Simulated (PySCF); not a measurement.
Constitutional and geometric isomers with formula C3H4O. Gas-phase values, no solvent. One relaxed conformer stands for each flexible species; it need not be the lowest. Strings in code marks are SMILES.

Method: PySCF 2.14.0 with B3LYP-D3(BJ)/def2-TZVP // M06-2X/def2-TZVP. B3LYP has the VWN-RPA correlation part, as in Gaussian. Delta-SCF ions had no search for a lower state. Excitations are Tamm–Dancoff values on a coarser integration grid. The basis has no diffuse functions, so Rydberg states are missing or too high.

```csv
species,dipole moment (D),S1 excitation (TDA) (eV),HOMO (eV),vertical ionisation energy (Delta-SCF) (eV),T1 excitation (TDA) (eV),S1 oscillator strength
`C#CCO`,–,6.27,-7.69,10.23,5.42,0.001
`O(C)C#C`,1.96,6.34,-6.84,9.51,…,…
`O1CC1=C`,1.67,6.74,…,…,4.65,0.000
`C=C=CO`,–,4.44,-6.45,8.96,4.06,…
`C(#CC)O`,1.56,…,-6.52,9.20,…,0.002
`CC1=CO1`,2.68,4.39,-5.22,…,2.73,…
`C(=O)=CC`,1.83,3.64,-6.38,9.02,3.27,0.000
`C1CC1=O`,2.92,…,-6.75,…,3.25,0.000
`OC1=CC1` (H–O–C–C torsion 180°),–,5.72,-6.35,8.93,…,0.000
`C1(O)C=C1` (H–O–C–C torsion 97°),–,…,-7.24,…,4.66,0.003
```

Task: Fill in the missing entries.

Result: 
- `O(C)C#C`, T1 excitation (TDA) (eV): 5.77
- `O(C)C#C`, S1 oscillator strength: 0.000
- `O1CC1=C`, HOMO (eV): -6.82
- `O1CC1=C`, vertical ionisation energy (Delta-SCF) (eV): 9.44
- `C=C=CO`, S1 oscillator strength: 0.000
- `C(#CC)O`, S1 excitation (TDA) (eV): 5.57
- `C(#CC)O`, T1 excitation (TDA) (eV): 5.32
- `CC1=CO1`, vertical ionisation energy (Delta-SCF) (eV): 8.00
- `CC1=CO1`, S1 oscillator strength: 0.078
- `C1CC1=O`, S1 excitation (TDA) (eV): 3.83
- `C1CC1=O`, vertical ionisation energy (Delta-SCF) (eV): 9.44
- `OC1=CC1` (H–O–C–C torsion 180°), T1 excitation (TDA) (eV): 4.57
- `C1(O)C=C1` (H–O–C–C torsion 97°), S1 excitation (TDA) (eV): 5.69
- `C1(O)C=C1` (H–O–C–C torsion 97°), vertical ionisation energy (Delta-SCF) (eV): 9.92
